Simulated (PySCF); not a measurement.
Telling isomers of C3H4BrF apart by NMR

Calculated, not measured (PySCF 2.14.0 with density-fitted response routines): NMR shieldings at PBE0/pcSseg-1/GIAO, coordinates at the PBE0-D3(BJ)/def2-SVP level, B3LYP/pcJ-1 (pcSseg-1 on Br) coupling constants. No solvent model, one conformer, non-relativistic Hamiltonian, rapidly exchanging positions averaged.

Referencing at the same level of theory: $^{1}$H (σ = 31.27 ppm) and $^{13}$C (σ = 184.41 ppm) vs TMS. Multiplet labels drop J under 1 Hz and among equivalent protons, and merge close values. Unscaled 3J(H,H) run several per cent high. One-bond C–F couplings are unscaled and too large by tens of Hz. Shifts are as computed. Against solution values, carbons near 30 ppm lie about +2 ppm off and those near 130 ppm about +5 ppm; carbons on Br a further +13 ppm. Of 1211 compounds with measured shifts, 218 miss one by over three times the rms of a fit or turn the order of signals round; such compounds aren't used in these exercises. Spin–orbit coupling, which shields carbons bonded to Br, is absent.

(1) Tabulate the signals of `C=C(Br)CF`, `F/C=C\CBr` and their relative energies.

(2) What is the quickest way to tell C=C(Br)CF from F/C=C\CBr?

## Answers

(1) 
| SMILES | carbon types | δC | δH | E rel. (kcal/mol) |
| --- | --- | --- | --- | --- |
| C=C(Br)CF | 1×C 2×CH2 | 147.4, 122.6, 84.9 | 6.20 (dtd, 1H), 5.88 (dtd, 1H), 4.73 (dt, 2H) | 2.3 |
| F/C=C\CBr | 2×CH 1×CH2 | 159.5, 116.1, 33.0 | 6.70 (ddt, 1H), 5.08 (dtd, 1H), 4.02 (ddd, 2H) | 0.0 |

Energies are electronic energies at PBE0/pcSseg-1 on these geometries, without zero-point or thermal terms, each for the one conformer computed, which needn't be the lowest.

(2) Both give the same number of carbon signals, but DEPT or the intensities differ. The first has a fully substituted alkene carbon (C) at 147.4 ppm, the second an alkene CH at 159.5 ppm. In the proton spectra the most deshielded non-exchanging signals are 6.20 (dtd, J = 4.3, 2.9, 1.1 Hz, 1H) and 6.70 (ddt, J = 89.5, 5.9, 1.0 Hz, 1H).

Run times: 4 timed runs behind this (inputs of 9 atoms) needed 13 to 75 s of wall time each, on one thread (processor not recorded).
